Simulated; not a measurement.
The numbers below are computed, except where a source is named.
Species: the polonium ion Po44+. Configuration: [Kr] 4d4. Level of theory: scalar-relativistic Kohn-Sham, LB94 model potential, spin-polarised, spherical densities, finite nucleus; open shells are filled with parallel spins first (spin-orbit coupling, left out, can overturn this in heavy ions); Fermi nuclear charge, rms radius 5.5628 fm (a radial shooting solver on a logarithmic mesh with Libxc functionals).

Radial electron density D(r) = 4 pi r^2 rho(r):

```
   r/bohr * D(r) (the largest magnitude, 159, reaches the edge; | marks zero)
 0.001384 |       *
  0.00156 |        *
 0.001759 |         *
 0.001983 |           *
 0.002236 |             *
 0.002521 |               *
 0.002842 |                 *
 0.003205 |                    *
 0.003613 |                       *
 0.004042 |                         *
 0.004557 |                            *
 0.005138 |                               *
 0.005793 |                                 *
 0.006531 |                                    *
 0.007364 |                                      *
 0.008303 |                                       *
 0.009362 |                                        *
  0.01056 |                                        *
   0.0119 |                                       *
  0.01342 |                                      *
  0.01513 |                                     *
  0.01706 |                                    *
  0.01923 |                                   *
  0.02169 |                                    *
  0.02445 |                                     *
  0.02757 |                                        *
  0.03108 |                                            *
  0.03505 |                                                *
  0.03951 |                                                    *
  0.04455 |                                                      *
  0.05023 |                                                      *
  0.05664 |                                                    *
  0.06386 |                                                *
    0.072 |                                            *
  0.08118 |                                         *
  0.09153 |                                         *
   0.1032 |                                            *
   0.1164 |                                               *
   0.1312 |                                                 *
   0.1479 |                                               *
   0.1668 |                                        *
   0.1865 |                                *
   0.2103 |                        *
   0.2371 |                   *
   0.2674 |                 *
   0.3015 |                 *
   0.3399 |                 *
   0.3832 |              *
   0.4321 |          *
   0.4872 |      *
   0.5493 |  *
   0.6193 |*
   0.6983 *
   0.7873 *
   0.8877 *
    1.001 *
    1.128 *
```

D(r) has 4 maxima, at r = 0.0101, 0.0475, 0.131, 0.314 bohr, and minima at 0.0199, 0.0859, 0.272 bohr, inside which lie 1.87, 10.94, 29.52 electrons.

Run time: the run behind this took 0.14 s (wall time) on one thread (processor not recorded).
